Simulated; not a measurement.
Results of a calculation; reference values are marked as such.
Question: All-electron atom: No3+ in [Rn] 5f13 (the NIST ground configuration). Code: a radial shooting solver on a logarithmic mesh with Libxc functionals. Model: scalar-relativistic Kohn-Sham, RPBE, spin-polarised, spherical densities, point nucleus; open shells are filled with parallel spins first (spin-orbit coupling, left out, can overturn this in heavy ions). Some entries of the table are withheld. Estimate them.

| orbital | occ. | eigenvalue (Ry) | r(max) (bohr) |
|---|---|---|---|
| 1s down | 1 | -11062.40 | 0.006595 |
| 1s up | 1 | -11062.40 | 0.006595 |
| 2s up | 1 | -2157.046 | 0.04071 |
| 2s down | 1 | -2157.046 | 0.04071 |
| 2p up | 3 | -1711.381 | 0.03613 |
| 2p down | 3 | -1711.380 | 0.03613 |
| 3s up | 1 | -563.3270 | 0.1163 |
| 3s down | 1 | -563.3153 | 0.1163 |
| 3p up | 3 | -442.6360 | 0.1221 |
| 3p down | 3 | -442.6233 | 0.1221 |
| 3d up | 5 | -355.6531 | 0.1004 |
| 3d down | 5 | -355.6430 | 0.1004 |
| 4s up | 1 | -153.2742 | 0.2580 |
| 4s down | 1 | -153.2668 | 0.2580 |
| 4p up | 3 | -114.1064 | 0.2815 |
| 4p down | 3 | -114.1006 | 0.2815 |
| 4d up | 5 | -80.94939 | 0.2840 |
| 4d down | 5 | -80.94269 | 0.2840 |
| 4f up | 7 | -47.85514 | 0.2421 |
| 4f down | 7 | -47.84406 | 0.2421 |
| 5s up | 1 | -37.19671 | 0.5228 |
| 5s down | 1 | -37.16316 | 0.5227 |
| 5p up | 3 | -24.59176 | 0.5885 |
| 5p down | 3 | -24.54929 | 0.5883 |
| 5d up | 5 | -13.12934 | 0.6542 |
| 5d down | 5 | -13.08134 | 0.6540 |
| 6s up | 1 | -6.95565 | 1.089 |
| 6s down | 1 | -6.91650 | 1.090 |
| 6p up | 3 | (1) | 1.332 |
| 6p down | 3 | (2) | 1.334 |
| 5f up | 7 | -2.71341 | 0.7803 |
| 5f down | 6 | -2.66809 | 0.7802 |

Answer: 
(1) 6p up eigenvalue (Ry): -4.02146
(2) 6p down eigenvalue (Ry): -3.99515

Timing: the run behind this needed 0.51 s (wall time) on one thread (processor not recorded).
